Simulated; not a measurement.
Start from `C=N[SiH](O)[GaH2]` and change one atom or group to get `O[SiH]([SiH3])[GaH2]`.

PBE0-D4/def2-TZVP geometries, multiplicity 1. Each molecule was computed in one conformer, which needn't be the lowest.

Scalar relativity is left out up to krypton.

```json
{"property": "zero-point energy (PBE0-D4/def2-TZVP) / kJ/mol", "`C=N[SiH](O)[GaH2]`": "176.2"}
{"property": "HOMO–LUMO gap (PBE0/def2-TZVPP) / eV", "`C=N[SiH](O)[GaH2]`": "4.64"}
{"property": "size of the dipole moment (PBE/def2-TZVPP) / D", "`C=N[SiH](O)[GaH2]`": "1.28"}
{"property": "LUMO energy (B3LYP/def2-TZVPP) / eV", "`C=N[SiH](O)[GaH2]`": "-2.37"}
{"property": "HOMO–LUMO gap (B3LYP/def2-TZVPP) / eV", "`C=N[SiH](O)[GaH2]`": "4.20"}
{"property": "HOMO energy (PBE/def2-TZVPP) / eV", "`C=N[SiH](O)[GaH2]`": "-5.54"}
```

(1) Give the same properties after the change, and the shifts. (Estimate.)

Answers

(1) Computed: 
| property | `O[SiH]([SiH3])[GaH2]` | shift |
| --- | --- | --- |
| zero-point energy (PBE0-D4/def2-TZVP) / kJ/mol | 159.7 | -16.5 |
| HOMO–LUMO gap (PBE0/def2-TZVPP) / eV | 4.97 | 0.33 |
| size of the dipole moment (PBE/def2-TZVPP) / D | 1.20 | -0.08 |
| LUMO energy (B3LYP/def2-TZVPP) / eV | -2.43 | -0.06 |
| HOMO–LUMO gap (B3LYP/def2-TZVPP) / eV | 4.54 | 0.34 |
| HOMO energy (PBE/def2-TZVPP) / eV | -6.09 | -0.55 |

With PBE0 the HOMO falls by 0.40 eV and the LUMO falls by 0.08 eV, so the gap widens by about 0.32 eV. PBE moves the HOMO by -0.55 eV and ωB97M-V by -0.26 eV. Dipoles are sizes alone; their direction can turn.

B3LYP here is the variant with VWN-RPA as its local correlation; programs differ in this.

Wall-clock times of runs on species here (11 atoms): PBE0-D4/def2-TZVPP single point (2 runs), 4.1 to 6.5 s each on 2 to 4 threads; PBE0-D4/def2-TZVP vibrational analysis (2 runs), 2.2 to 2.5 min each on 2 to 4 threads, plus one NVIDIA H100 GPU for one of the runs. They ran on AMD EPYC 7R13 or Arm Neoverse V2. The hosts and some GPUs were shared, so the times are rough. The program was a development build.
